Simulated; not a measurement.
Computed order of ionisation of plutonium. At each step one electron was removed from each of the four highest sub-shells of the ion before, moves of one valence electron (up to charge 6) and mostly the configuration listed by NIST too were tried, and the lowest configuration was kept. Method: non-relativistic Kohn-Sham, PBE, spin-polarised, spherical densities, point nucleus; computed with a radial shooting solver on a logarithmic mesh with Libxc functionals. Open shells are filled with parallel spins first.

species	lowest configuration found	NIST configuration	margin to the next tried (eV)	IE (eV)	NIST IE (eV)	kind
Pu	[Rn] 5f7 7s1	[Rn] 5f6 7s2 lies 4.177 eV higher	1.434	4.169	6.026	exp.
Pu+	[Rn] 5f7	[Rn] 5f6 7s1 lies 5.035 eV higher	4.820	15.214	11.5	semi-emp.
Pu2+	[Rn] 5f6	same	8.903	28.834	21.1	semi-emp.
Pu3+	[Rn] 5f5	same	8.290	43.868	35.0	semi-emp.
Pu4+	[Rn] 5f4	same	6.028	60.083	49	theory
Pu5+	[Rn] 5f3	same	3.435	77.329	80	theory
Pu6+	[Rn] 5f2	[Hg] 5f3 6p5 lies 0.562 eV higher	0.562	92.949	95	theory
Pu7+	[Hg] 5f2 6p5	differs (not computed)	2.549	105.97	109	theory
Pu8+	[Hg] 5f2 6p4	differs (not computed)	5.215	119.12	124	theory
Pu9+	[Hg] 5f2 6p3	differs (not computed)	8.221	137.21	139	theory
Pu10+	[Hg] 5f2 6p2	same	6.715	151.39	159	theory
Pu11+	[Hg] 5f2 6p1	[Hg] 5f1 6p2 lies 9.205 eV higher	9.205	165.68	179	theory
Pu12+	[Hg] 5f2	differs (not computed)	11.930	194.92	200	theory
Pu13+	[Hg] 5f1	differs (not computed)	3.718	217.12	219	theory

Reference values: NIST Atomic Spectra Database (exp. = measured, semi-emp. = semi-empirical, theory = theoretical value adopted there). Relativity is left out here, which matters for elements this heavy. Open shells are spherical and high-spin; term and fine-structure splittings are not resolved. Tried without a valid solution: [Rn] 5f8.

Timing: 15 timed runs behind this took 0.23 to 0.35 s of wall time each (median 0.25 s), on one thread (processor not recorded).
